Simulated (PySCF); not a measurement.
Compounds:

A. SMILES C[C@H]1C[C@@H](CC#N)C1
B. SMILES C=C(C)/C=N\C(=C)C
C. SMILES O=C(F)c1ccc(C(=O)F)cc1
D. SMILES N#C[C@@H]1C[C@H](F)O1

Spectrum 1. ¹H NMR (500 MHz, computed): δ 7.66 (s, 1H), 5.88 (br s, 1H), 5.66 (br s, 1H), 4.02 (br s, 1H), 3.79 (br s, 1H), 2.09 (s, 3H), 2.04 (s, 3H). ¹³C{¹H} NMR (computed): δ 159.2 (C), 158.1 (CH), 150.2 (C), 135.7 (CH2), 92.1 (CH2), 25.7 (CH3), 23.5 (CH3).

Spectrum 2. ¹H NMR (500 MHz, computed): δ 6.15 (ddd, J = 76.6, 5.1, 2.5 Hz, 1H), 4.98 (ddd, J = 10.4, 8.7, 5.1 Hz, 1H), 3.25 (m, 1H), 2.94 (m, 1H). ¹³C{¹H} NMR (computed): δ 122.0 (C), 115.5 (CH, d, J = 312.4 Hz), 62.5 (CH, d, J = 4.6 Hz), 39.5 (CH2, d, J = 26.6 Hz).

Spectrum 3. ¹H NMR (500 MHz, computed): δ 2.54 (m, 2H), 2.37 (m, 1H), 2.23 (m, 1H), 2.14 (d, 2H), 1.17 (m, 2H), 1.11 (d, 3H). ¹³C{¹H} NMR (computed): δ 123.3 (C), 36.1 (CH2), 29.0 (CH), 26.4 (CH2), 26.0 (CH3), 26.0 (CH).

Spectrum 4. ¹H NMR (500 MHz, computed): δ 8.67 (m, 4H). ¹³C{¹H} NMR (computed): δ 164.8 (C), 139.5 (CH), 135.8 (C).

[PySCF: GFN2-xTB structure; J: B3LYP/pcJ-1 (spin–dipole term left out of most H,H and C,H couplings); σ from GIAO-PBE0/pcSseg-1; non-relativistic Hamiltonian; fast rotation and ring inversion assumed for equivalent nuclei; in vacuum; one conformer]

δ = σ(ref) − σ, references computed at the same level: ¹H (31.72 ppm) and ¹³C (186.93 ppm) against TMS. Multiplet labels drop J under 1 Hz and among equivalent protons, and merge close values. Unscaled 3J(H,H) run several per cent high. Splittings of carbon signals by F and P are missing where no couplings were computed. Where no couplings were computed, multiplicities follow the n + 1 count of equivalent neighbours, and m marks all less simple cases (inequivalent or close neighbours, rings, F or P nearby). Vicinal couplings that depend on rotamer populations or ring flexing (ring, CH–CH, X–H and H–F types) are those of the one conformer. One-bond C–F couplings are unscaled and too large by tens of Hz. Shifts are as computed. Against solution values, carbons near 30 ppm lie about +3 ppm off and those near 130 ppm about +5 ppm. Of 1211 compounds with measured shifts, 218 miss one by over three times the rms of a fit or turn the order of signals round; such compounds aren't used in these exercises.

Match each spectrum to its structure.

## Answers

1–B, 2–D, 3–A, 4–C.

- Spectrum 1 (B): 7 ¹³C signals; δC 159.2 is a fully substituted alkene carbon; δC 150.2 is a fully substituted alkene carbon.
- Spectrum 2 (D): 4 ¹³C signals; δC 122.0 is a nitrile carbon; δC 115.5 is an sp3 CH bonded to F and O.
- Spectrum 3 (A): 6 ¹³C signals; δC 123.3 is a nitrile carbon; δC 36.1 is an sp3 CH2 in a ring.
- Spectrum 4 (C): 3 ¹³C signals; δC 139.5 is an aromatic CH; δH 8.67 is the hydrogen on an aromatic CH.

Wall-clock times: B3LYP/pcJ-1 indirect spin-spin coupling (11 atoms), 34 s; PBE0/pcSseg-1 NMR shielding (4 runs, 11 to 19 atoms), 12 to 60 s each. They ran on one thread of Arm Neoverse V1 (where recorded). Each time covers all that its run computed. Some hosts were shared with other jobs, which can slow a run.
